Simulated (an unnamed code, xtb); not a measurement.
One start relaxed at several levels (xtb for GFN2-xTB, else the unnamed code in def2-SVP; the unnamed code runs restricted): Ge(Et)4, ligands placed rigidly round Ge3: trigonal monopyramidal.

```xyz
29

C      1.5157     1.0819     1.0931
C      0.0426     1.1975     0.7275
Ge    -0.5809    -0.1242    -0.6638
C     -0.6871     1.3548    -2.0214
C      0.6818     1.8531    -2.4606
C     -2.1895    -0.5661     0.4769
C     -1.9594    -1.6796     1.4881
C      1.1248    -1.1634    -0.4411
C      1.1271    -2.0467     0.7979
H      1.7481     0.0802     1.4462
H      2.1444     1.2926     0.2303
H      1.7702     1.7886     1.8819
H     -0.5633     1.0522     1.6218
H     -0.1615     2.2057     0.3692
H     -1.2625     2.1829    -1.6083
H     -1.2380     0.9878    -2.8887
H      1.2202     2.2873    -1.6208
H      1.2798     1.0348    -2.8567
H      0.5885     2.6138    -3.2350
H     -2.4947     0.3385     1.0035
H     -3.0115    -0.8417    -0.1845
H     -1.1583    -1.4147     2.1752
H     -2.8617    -1.8623     2.0707
H     -1.6874    -2.6054     0.9854
H      1.2790    -1.7759    -1.3303
H      1.9574    -0.4609    -0.3937
H      0.9769    -1.4486     1.6943
H      0.3272    -2.7827     0.7457
H      2.0723    -2.5796     0.8971
```
Charge 0, spin multiplicity 1.

Bonds are judged by distance (1.2 times the sum of covalent radii, 1.32 for bridging hydrogen, 1.5 where pieces are held stiffly; atoms across a flat four-ring of two O, N, S or halogen bridges, and doubly bridged s-block atoms, are not joined).

```
level     first stationary point  lowering from it (kcal/mol)          final structure  point group   C–C bonds (Å)  C–Ge bonds (Å)   C–H bonds (Å)  lowest mode (cm⁻¹)  rough cost (core-s, shared machine)
--------  ----------------------  ---------------------------  -----------------------  -----------  --------------  --------------  --------------  ------------------  -----------------------------------
GFN2-xTB                 minimum                          0.0  same bonds, tetrahedral           C2  1.521 to 1.522  2.010 to 2.015  1.088 to 1.091                  35                                    -
PBE                      minimum                          0.0  same bonds, tetrahedral           C2           1.533  1.992 to 1.993  1.110 to 1.112                  22                                 2000
PBE0                     minimum                          0.0  same bonds, tetrahedral           C2           1.525  1.974 to 1.975  1.101 to 1.104                  22                                 6000
```

GFN2-xTB: Another start of this set ends 0.75 kcal/mol lower at this level (tetrahedral; that end against this one: another conformation, C–C–Ge–C torsions 55/56/64° against 33/34/58/62°; S4).
PBE: Another start of this set ends 1.07 kcal/mol lower at this level (tetrahedral; that end against this one: another conformation, C–C–Ge–C torsions 57/58/62° against 42/57/64°; S4).
PBE0: Another start of this set ends 1.21 kcal/mol lower at this level (tetrahedral; that end against this one: another conformation, C–C–Ge–C torsions 57/63° against 40/59/61°; S4).
